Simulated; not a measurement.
The numbers below are computed, except where a source is named.
The americium ion Am3+, 92 electrons, occupied as [Xe] 4f14 5d10 5f6 6s1.75 6p6 6d0.25 (fractional occupations, a model configuration).

Level of theory: scalar-relativistic Kohn-Sham, PBEsol, spin-unpolarised, spherical densities, finite nucleus; Fermi nuclear charge, rms radius 5.9048 fm (a radial shooting solver on a logarithmic mesh with Libxc functionals).

Energy parts (eV):
| part | energy |
|---|---|
| total | -826051.91 |
| kinetic | 983455.18 |
| electron-nucleus | -2099695.09 |
| Hartree | 303577.85 |
| exchange-correlation | -13389.84 |

Orbitals (lengths in bohr, moments of r in powers of bohr; r(max) is where P^2 peaks; r(90%) holds 90 % of the orbital's charge):
orbital  occ.  eigenvalue (eV)    r(max)      <r^2>  r(90%)      <r>
1s          2        -125389.5  0.007666  0.0002391  0.0242  0.01302
2s          2        -23762.61   0.04597   0.003555  0.0854  0.05461
2p          6        -19536.22   0.03962   0.003232  0.0840  0.05132
3s          2        -6083.321    0.1304    0.02277   0.207   0.1410
3p          6        -4918.581    0.1339    0.02472   0.218   0.1459
3d         10        -3953.548    0.1096    0.02063   0.206   0.1329
4s          2        -1599.648    0.2897     0.1044   0.435   0.3042
4p          6        -1219.426    0.3111     0.1228   0.475   0.3289
4d         10        -852.7934    0.3139     0.1334   0.503   0.3406
4f         14        -470.4336    0.2707     0.1300   0.515   0.3338
5s          2        -381.8984    0.5966     0.4379   0.882   0.6260
5p          6        -262.1499    0.6643     0.5592    1.00   0.7060
5d         10        -140.3733    0.7463     0.7673    1.19   0.8222
5f          6         -30.4735    0.9455      1.837    1.96    1.234
6s       1.75         -78.4922     1.257      2.083    1.94    1.367
6p          6         -49.4325     1.503      3.134    2.40    1.673
6d       0.25         -23.3279     2.058      6.556    3.54    2.405
7s          0         -23.0349     2.875      10.76    4.39    3.114
7p          0         -16.5464     3.617      16.68    5.46    3.877

The highest occupied level is 6d at -23.328 eV. The density falls to 0.001 e/bohr^3 at r = 3.54 bohr.

The calculation behind this took 0.27 s of wall time on one thread (processor not recorded).
